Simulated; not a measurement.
Reactions of CH6BFO2Si, SMILES `COB(F)O[SiH3]`.

Gas-phase electronic energies from the program, PBE0-D4/def2-TZVP geometries. CBS: MP2 limit from def2 TZ/QZ plus the TZ coupled-cluster correction, frozen cores. Functionals use def2-TZVPP. Elements past krypton have def2 core potentials. For Br, In, Mg, Se outer-core shells are correlated without core-valence functions, which leaves a few kJ/mol of doubt a bond. Scalar relativity is left out up to krypton. One conformer a species, not always the lowest.

| reaction | CCSD(T)/CBS(def2) (eV) |
| --- | --- |
| `COB(F)O[SiH3]` + `O[SiH](O)Br` → `O[SiH](Br)O[SiH3]` + `COB(O)F` | ? |
| `COB(F)O[SiH3]` + `CNC` → `CN(C)[SiH3]` + `COB(O)F` | ? |
| `COB(F)O[SiH3]` + `[OH][Mg][Cl]` → `C[O][Mg][Cl]` + `OB(F)O[SiH3]` | 0.05 |
| `COB(F)O[SiH3]` + `[OH][MgH]` → `[MgH][O][SiH3]` + `COB(O)F` | -0.34 |
| `COB(F)O[SiH3]` + `[OH][In]([Cl])[O][SiH3]` → `[SiH3][O][In]([Cl])[O][SiH3]` + `COB(O)F` | -0.12 |
| `COB(F)O[SiH3]` + `[F][In]([F])[SeH]` → `C[Se][In]([F])[F]` + `OB(F)O[SiH3]` | -0.50 |

Question: Fill in the missing values. (Estimate.)

Answer: Computed: `COB(F)O[SiH3]` + `O[SiH](O)Br` → `O[SiH](Br)O[SiH3]` + `COB(O)F`: -0.16 eV; `COB(F)O[SiH3]` + `CNC` → `CN(C)[SiH3]` + `COB(O)F`: +0.47 eV.

Largest T1 diagnostic: 0.015, for `[OH][In]([Cl])[O][SiH3]`.

Wall-clock times of runs on species here (4 to 13 atoms): PBE0-D4/def2-TZVPP single point (15 runs), 0.4 to 18 s each; PBE0-D4/def2-TZVP vibrational analysis (14 runs), 4.2 s to 4.5 min each. They ran on 2 to 4 threads of various AMD EPYC, Arm Neoverse and Intel Xeon processors (where recorded). Some hosts were shared, and the program was a development build.
